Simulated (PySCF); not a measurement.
H3Si2, charge +1, singlet, at a GFN2-xTB geometry (a state made from the parent by changing its charge). Base run: DF-TPSS/6-311G** run with PySCF.

PySCF was given this input:
```python
from pyscf import gto, scf, dft

mol = gto.M(
    atom='''
Si    1.08973843   -0.57099265    0.15543880
Si   -0.96008937    0.45684283   -0.11017245
H     1.98893461    0.44226541   -0.48189672
H    -1.79656936    1.60018563   -0.54775697
H    -2.00745197   -0.44435350    0.39592494
''',
    basis='6-311g**',
    charge=1,
    verbose=4,
)

mf = dft.RKS(mol)
mf.xc = 'tpss'
mf = mf.density_fit(auxbasis='def2-universal-jkfit')
mf.kernel()
mf.analyze()
```

Variants of this job, named by their change:

```
change                 basis functions      E (Eh)  HOMO (eV)  HOMO-LUMO gap (eV)  core-seconds (rough)
---------------------  ---------------  ----------  ---------  ------------------  --------------------
base                                70  -580.42454     -11.71                0.39                     4
basis = 3-21G                       32  -577.32712     -11.64                0.10                     3
basis = 6-31G*                      42  -580.37465     -11.71                0.39                     3
basis = pcseg-1                     51  -580.38784     -11.69                0.34                     4
basis = 6-31G**                     51  -580.37808     -11.70                0.38                     3
basis = cc-pV(D+d)Z                 61  -580.41809     -11.76                0.42                     4
basis = aug-pcseg-1                 81  -580.38986     -11.71                0.36                     6
basis = 6-311+G(2d,p)               88  -580.43009     -11.75                0.42                     6
basis = pcseg-2                    110  -580.44013     -11.73                0.43                     9
basis = def2-TZVPD                 113  -580.43039     -11.75                0.43                     8
basis = def2-TZVPP                 126  -580.43088     -11.75                0.43                     8
basis = aug-cc-pVTZ                169  -580.43728     -11.73                0.42                    10
basis = def2-QZVPP                 230  -580.44974     -11.75                0.44                    20
```

Totals compare only among sets that treat the same electrons; sets with core potentials leave the core out.
